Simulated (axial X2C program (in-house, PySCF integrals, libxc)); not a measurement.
# TsN⁺: cheaper levels and CCSD(T), two-component

Computed with an axial X2C code built on PySCF integrals. Two-component (2c) means X2C with spin–orbit coupling and atomic mean-field two-electron Coulomb and Gaunt terms. Basis: Ts dyall-cv3z [14s16p11d8f1g], N dyall-av3z [7s7p3d2f] (cores contracted in-house); Gaussian nuclei, density fitting, unrestricted open shells. Masses: Ts 294 u (mass number), N 14.003 u.

State: Ω = 1/2 (⟨Sz⟩ = -0.68, ⟨Lz⟩ = 1.18 at HF); fragments Ts+ + N.

```csv
level,Re (Å),ωe (cm⁻¹),De (eV)
PBE0,2.291,413.7,0.884
CCSD,2.403,227.0,0.252
B97-3,2.295,396.8,0.857
```

Correlated methods: 11 electrons correlated (number of frozen shells: Ts 6 s, 5 p, 4 d, 2 f; N 1 s), 247 virtual spin orbitals or spinors in MP2, 90 natural virtuals in coupled cluster.

CCSD(T), same Hamiltonian and basis:

Re = 2.331 Å, ωe = 321.8 cm⁻¹, De = 0.36 eV; T1 = 0.053 (Lee–Taylor normalisation).

Give the differences from CCSD(T) in the columns below.



| level | ΔRe (Å) | Δωe (cm⁻¹) | ΔDe (eV) |
| --- | --- | --- | --- |
| PBE0 | -0.040 | 92 | 0.52 |
| CCSD | 0.072 | -95 | -0.11 |
| B97-3 | -0.036 | 75 | 0.50 |

One determinant describes the state; a PBE0 search over occupations chose it and may have missed a lower one. De is counted from the lowest determinant-based energies of the atoms at the same level, without counterpoise correction. Density functionals use the spin component along the axis (collinear). CCSD and (T) use frozen natural virtuals with an MP2 correction for the truncation; (T) itself is uncorrected, so its De runs slightly low. Other states lie close and PBE0, whose exact exchange favours high spin, may order them wrongly; the determinant shown need not be the ground state. The nearest other 2c determinant of the search, Ω = 5/2, lies 0.51 eV up at the distance of the search. Without a current term, density functionals place determinants with orbital angular momentum somewhat too high. With several unpaired electrons one determinant need not be a pure state. The determinant is spin-polarised beyond a pure state at some levels (its spin-free form has ⟨S²⟩ too high), which makes Re and μ there less reliable. The T1 diagnostic is large, a sign of multireference character. With the outer-core shells frozen, correlated bond lengths of heavy atoms tend to come out a few hundredths of an ångström too long. The levels of this run spread widely (ωe from 227 to 414 cm⁻¹), so these constants depend on the method.

Cost: 3 timed runs behind this (inputs of 2 atoms) needed 30 to 91 s of wall time each, on one thread of Arm Neoverse N1. The hosts were shared, so the times are rough.
